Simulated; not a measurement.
Cf, 98 electrons, occupied as [Rn] 5f10 7s2. Calculated with a radial shooting solver on a logarithmic mesh with Libxc functionals: scalar-relativistic Kohn-Sham, PBE, spin-polarised, spherical densities, finite nucleus; open shells are filled with parallel spins first (spin-orbit coupling, left out, can overturn this in heavy ions); Fermi nuclear charge, rms radius 5.84 fm (estimated from 0.836 A^(1/3) + 0.57 fm).

Unscreened Slater integrals over Kohn-Sham orbitals (cm^-1). They are taken over the spin-up orbitals. Empty in this configuration: 6d.

| integral | value |
|---|---|
| F0(7s,7s) | 50774 |
| F0(7s,5f) | 65005 |
| G3(7s,5f) | 3330.5 |
| F0(7s,6p) | 63339 |
| G1(7s,6p) | 5836.6 |
| F0(7s,6d) | 51657 |
| G2(7s,6d) | 22331 |
| F0(5f,5f) | 170380 |
| F2(5f,5f) | 83150 |
| F4(5f,5f) | 53890 |
| F6(5f,5f) | 39435 |
| F0(5f,6p) | 135180 |
| F2(5f,6p) | 59016 |
| G2(5f,6p) | 39261 |
| G4(5f,6p) | 28685 |
| F0(5f,6d) | 73130 |
| F2(5f,6d) | 18308 |
| F4(5f,6d) | 8956.1 |
| G1(5f,6d) | 10284 |
| G3(5f,6d) | 7248.3 |
| G5(5f,6d) | 5332.9 |
| F0(6p,6p) | 119870 |
| F2(6p,6p) | 65174 |
| F0(6p,6d) | 70711 |
| F2(6p,6d) | 26758 |
| G1(6p,6d) | 26104 |
| G3(6p,6d) | 16011 |
| F0(6d,6d) | 53746 |
| F2(6d,6d) | 25306 |
| F4(6d,6d) | 15928 |

Derived for the open shells (J is the average intra-shell exchange parameter used in DFT+U). 5f: F4/F2 = 0.648, F6/F2 = 0.474, J = (286 F2 + 195 F4 + 250 F6)/6435 = 6861 cm^-1.

Run time: the run behind this took 0.42 s on one thread (processor not recorded).
